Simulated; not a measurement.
Isolated molecules relaxed with PBE0-D4/def2-TZVP; ΔE leaves out vibrations. CBS: MP2 limit from def2 TZ/QZ plus the TZ coupled-cluster correction, frozen cores. This one scheme is used for every species. Functionals use def2-TZVPP. B3LYP here is the variant with VWN-RPA as its local correlation; programs differ in this. HSE06 is defined as in plane-wave codes. For Sc outer-core shells are correlated without core-valence functions, which leaves a few kJ/mol of doubt a bond. Scalar relativity is left out up to krypton. One conformer a species, not always the lowest.

`[CH3][Sc]([Cl])[O][SiH3]` + CH₃OH → `C[O][Sc]([CH3])[O][SiH3]` + HCl  (ligand exchange at the Sc–Cl bond)

```
             level  ΔE (kJ/mol)  difference from CCSD(T)/CBS
            PBE-D4         37.5                         -0.3
           BLYP-D4         32.7                         -5.1
            B97M-V         42.9                          5.1
        r2SCAN0-D4         47.1                          9.3
          HSE06-D4         44.8                          7.0
           ωB97X-V         41.3                          3.5
           ωB97M-V         41.8                          4.0
               PBE         38.6                          0.8
            revPBE         41.4                          3.6
            r2SCAN         43.3                          5.5
             B3LYP         39.8                          2.0
         CAM-B3LYP         36.9                         -0.9
           LC-ωPBE         39.8                          2.0
      MP2/def2-SVP         18.4                        -19.4
   CCSD/def2-TZVPP         38.2                          0.4
CCSD(T)/def2-TZVPP         36.0                         -1.8
       CCSD(T)/CBS         37.8                            0
```

Largest T1 diagnostic among the species: 0.015.

In def2-TZVPP, CCSD(T) changes the Hartree–Fock value by −20.5 kJ/mol (the triples alone add −2.2 kJ/mol) and MP2 changes it by −20.1 kJ/mol. From BLYP to BHLYP (50 % exact exchange), in def2-TZVPP and without D4, ΔE moves by +11.0 kJ/mol.

CCSD(T)/CBS has its own doubt, a few kJ/mol and more with outer-core shells, so smaller differences from it don't rank the levels.

Wall times of runs on species here (2 to 15 atoms): CCSD(T)/def2-SVP single point (4 runs), 0.1 to 9 s each on 2 threads, plus one NVIDIA H100 GPU for 2 of the runs; BLYP-D4/def2-TZVPP single point (4 runs), 0.2 to 9.1 s each on 2 threads, plus one NVIDIA H100 GPU for 2 of the runs; wB97M-V/def2-TZVPP single point (4 runs), 0.8 to 13 s each on 2 threads, plus one NVIDIA H100 GPU for 2 of the runs; PBE0-D4/def2-TZVP vibrational analysis (4 runs), 1.5 s to 3.6 min each on 2 threads, plus one NVIDIA H100 GPU for 2 of the runs. The processor was AMD EPYC 7R13 (where recorded). Some hosts and some GPUs were shared, and the program was a development build.
